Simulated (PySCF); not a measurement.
Geometry:
```json
{"atom": "B1", "x (Å)": "2.000", "y (Å)": "-0.632", "z (Å)": "-0.484"}
{"atom": "O2", "x (Å)": "0.747", "y (Å)": "-0.782", "z (Å)": "-0.042"}
{"atom": "C3", "x (Å)": "-0.244", "y (Å)": "0.237", "z (Å)": "-0.138"}
{"atom": "C4", "x (Å)": "-0.688", "y (Å)": "0.603", "z (Å)": "1.265"}
{"atom": "C5", "x (Å)": "-1.377", "y (Å)": "-0.278", "z (Å)": "-1.002"}
{"atom": "H6", "x (Å)": "2.352", "y (Å)": "0.412", "z (Å)": "-0.999"}
{"atom": "H7", "x (Å)": "2.747", "y (Å)": "-1.573", "z (Å)": "-0.344"}
{"atom": "H8", "x (Å)": "0.216", "y (Å)": "1.119", "z (Å)": "-0.620"}
{"atom": "H9", "x (Å)": "0.155", "y (Å)": "0.995", "z (Å)": "1.852"}
{"atom": "H10", "x (Å)": "-1.476", "y (Å)": "1.370", "z (Å)": "1.234"}
{"atom": "H11", "x (Å)": "-1.084", "y (Å)": "-0.284", "z (Å)": "1.782"}
{"atom": "H12", "x (Å)": "-1.808", "y (Å)": "-1.191", "z (Å)": "-0.563"}
{"atom": "H13", "x (Å)": "-1.017", "y (Å)": "-0.521", "z (Å)": "-2.013"}
{"atom": "H14", "x (Å)": "-2.172", "y (Å)": "0.477", "z (Å)": "-1.089"}
```

Geometry: PBE0-D3(BJ)/def2-SVP; GIAO shifts from PySCF 2.14.0 with density-fitted response routines, gas phase, non-relativistic, averaged over equivalent atoms.

At LDA/pcSseg-1 (130 basis functions, 18 s wall time on 1 thread of an Arm Neoverse N1, shared host):
```tsv
atoms	δ (ppm)
B1	49.5
O2	323.7
C3	87.9
C4/C5	27.0
H6/H7	5.46
H8	4.26
H9/H10/H11/H12/H13/H14	1.30
```

Scale: BF3·OEt2 for 11B (92.91 ppm); 17O (342.75 ppm) against H2O; 13C (180.72 ppm), 1H (30.83 ppm) vs TMS (reference shieldings calculated alike).

Estimate the result of repeating the calculation with PBE0/aug-cc-pVDZ.

## Answers


```json
{"atoms": "B1", "δ at PBE0/aug-cc-pVDZ": "43.4", "change": "-6.1"}
{"atoms": "O2", "δ at PBE0/aug-cc-pVDZ": "252.5", "change": "-71.2"}
{"atoms": "C3", "δ at PBE0/aug-cc-pVDZ": "79.5", "change": "-8.4"}
{"atoms": "C4/C5", "δ at PBE0/aug-cc-pVDZ": "24.8", "change": "-2.2"}
{"atoms": "H6/H7", "δ at PBE0/aug-cc-pVDZ": "5.45", "change": "-0.01"}
{"atoms": "H8", "δ at PBE0/aug-cc-pVDZ": "4.31", "change": "+0.05"}
{"atoms": "H9/H10/H11/H12/H13/H14", "δ at PBE0/aug-cc-pVDZ": "1.28", "change": "-0.02"}
```

Chemical shifts δ = σref − σ; BF3·OEt2 for 11B (110.17 ppm); 17O (335.91 ppm) vs H2O; 13C (195.12 ppm), 1H (31.39 ppm) vs TMS, all at this level.

The largest change is at O2 (oxygen bonded to C, B). Cost: 196 basis functions, 18 s wall time on 1 thread of an Arm Neoverse V1, shared host.

Unscaled 17O shifts of doubly bonded oxygen tend to come out too high, by tens of ppm or more. Experimental scales use liquid or dissolved standards, which lie at an offset from isolated H2O (liquid H2O: subtract about 36 ppm).
